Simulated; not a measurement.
**Two structures, one formula**

The two ends of one reaction step of C₂H₇BO, singlet (PBE0-D4/def2-TZVP).

A:

B1  (0.112, -0.370, -0.074)
O2  (0.675, -1.602, -0.234)
C3  (0.879, 0.783, 0.679)
H4  (0.395, 0.970, 1.645)
C5  (-1.325, -0.164, -0.668)
H6  (1.560, -1.659, 0.134)
H7  (0.817, 1.728, 0.130)
H8  (1.934, 0.574, 0.877)
H9  (-1.987, 0.345, 0.038)
H10  (-1.266, 0.493, -1.545)
H11  (-1.794, -1.098, -0.983)
(Å)

B:

```xyz
11
angstrom
B 0.0476 0.1853 0.0557
O 0.4768 -1.1560 0.9058
C 0.9723 1.2364 0.2670
H 1.3526 -0.9548 1.2640
C -1.2679 -0.1396 -0.7285
H 0.5500 -1.9341 0.3388
H 0.8402 2.2133 -0.1859
H 1.8574 1.1766 0.9005
H -2.0996 -0.4051 -0.0669
H -1.5735 0.7382 -1.3015
H -1.1560 -0.9604 -1.4488
```

Program: an electronic-structure code. Basis: def2-TZVPP. Cores are frozen in the correlated methods. B3LYP uses VWN-RPA correlation.

**Question.** Which structure is lower at CCSD(T), and by how much? (Judge from chemistry; the value comes from the calculation.)

**Answer.** Computed: A, by 2.921 eV (electronic energy, against the other). By their contacts, A is C₂H₇BO ([CH3][B]([CH3])[OH]) and B is C₂H₇BO ([CH2][B]([CH3])[OH2]).

All methods give the same order:

| method | E(B) − E(A) (eV) |
| --- | --- |
| SPW92 | 2.796 |
| PBE-D4 | 2.853 |
| BLYP-D4 | 2.871 |
| r2SCAN-D4 | 2.946 |
| B97M-V | 2.975 |
| PBE0-D4 | 2.951 |
| B3LYP-D4 | 2.951 |
| r2SCAN0-D4 | 3.001 |
| BHLYP-D4 | 3.064 |
| CAM-B3LYP-D4 | 3.003 |
| wB97X-V | 3.029 |
| wB97M-V | 2.927 |
| B2PLYP | 2.962 |
| PBE-QIDH | 3.005 |
| RPA on PBE | 2.907 |
| HF | 3.211 |
| MP2 | 2.938 |
| CCSD | 2.978 |
| CCSD(T) | 2.921 |

T1 diagnostic: at most 0.012.

Labels in which every atom is bracketed show which atoms are joined, not bond orders.

For scale, one of the runs: CCSD(T)/def2-TZVPP, 222 basis functions, launched by `dft run in.yaml --threads 4 --pin off --events-out ev --progress --plain --max-ram 9574MiB`. Time: 83 s of wall clock on 4 CPU threads of an Intel Xeon; the host was shared. Peak host memory: 3.7 GiB.
